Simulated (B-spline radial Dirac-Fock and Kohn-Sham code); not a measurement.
# Cross section and asymmetry of the 6d3/2 subshell of Mt⁷⁺

System: Mt⁷⁺ in the configuration [Rn] 5f14 6d2 (predicted ground configuration). The computed 6d3/2 threshold is 93.89 eV; without correlation, outer thresholds are uncertain by 1 to 2 eV. With an open shell the threshold is an average over the terms of the final ion.

Input of the calculation (task.json; shells as n, l, electrons):

```json
{"items": [{
  "Z": 109,
  "q": 7,
  "cfg": [[1, 0, 2], [2, 0, 2], [2, 1, 6], [3, 0, 2], [3, 1, 6], [3, 2, 10], [4, 0, 2], [4, 1, 6], [4, 2, 10], [4, 3, 14], [5, 0, 2], [5, 1, 6], [5, 2, 10], [5, 3, 14], [6, 0, 2], [6, 1, 6], [6, 2, 2]],
  "A": 277,
  "rrms": 6.0196,
  "do": ["binding", "quiet", "photo", "scan"],
  "hv": [26.5, 27.4, 32.6, 54.9, 72.7, 105.0, 158.0, 165.0, 168.0, 240.0, 703.0, 825.0, 3110.0, 3500.0, 4320.0, 4790.0, 5860.0, 7840.0, 23700.0, 38700.0, 51200.0, 57500.0, 102000.0, 132000.0]
}]}
```

Run with: `python xray_run.py task.json out`

Model: Dirac-Hartree-Slater photoionisation with all multipoles and Dirac-Fock thresholds. Program: a B-spline atomic structure program. Interchannel coupling and autoionising resonances are not included, so magnitudes near threshold are approximate.

| kinetic energy (eV) | σ (Mb) | β |
| --- | --- | --- |
| 1.5 | 0.209 | 0.88 |
| 1.9 | 0.206 | 0.91 |
| 2.3 | 0.203 | 0.93 |
| 2.9 | 0.198 | 0.96 |
| 3.7 | 0.193 | 1.00 |
| 4.6 | 0.186 | 1.04 |
| 5.7 | 0.179 | 1.08 |
| 7.2 | 0.170 | 1.13 |
| 9.0 | 0.159 | 1.18 |
| 11.2 | 0.147 | 1.24 |
| 14.0 | 0.134 | 1.30 |
| 17.5 | 0.118 | 1.37 |
| 21.9 | 0.100 | 1.45 |
| 27.4 | 0.0835 | 1.53 |
| 34.2 | 0.0693 | 1.61 |
| 42.8 | 0.0543 | 1.69 |
| 53.5 | 0.0413 | 1.75 |
| 66.9 | 0.0296 | 1.76 |
| 83.7 | 0.0204 | 1.70 |
| 104.7 | 0.0136 | 1.46 |
| 130.9 | 0.00908 | 0.96 |
| 163.6 | 0.00655 | 0.25 |
| 204.6 | 0.00529 | -0.42 |
| 255.8 | 0.00472 | -0.77 |
| 319.9 | 0.00446 | -0.81 |
| 400.0 | 0.00427 | -0.64 |

The cross section shows no minimum in this range. It is largest at the lowest energy, 0.209 Mb. β ranges from -0.81 (at 319.9 eV) to 1.76.

Run: 11 s of CPU time on 1 thread of Neoverse-N1 (shared host), peak memory 0.44 GiB.
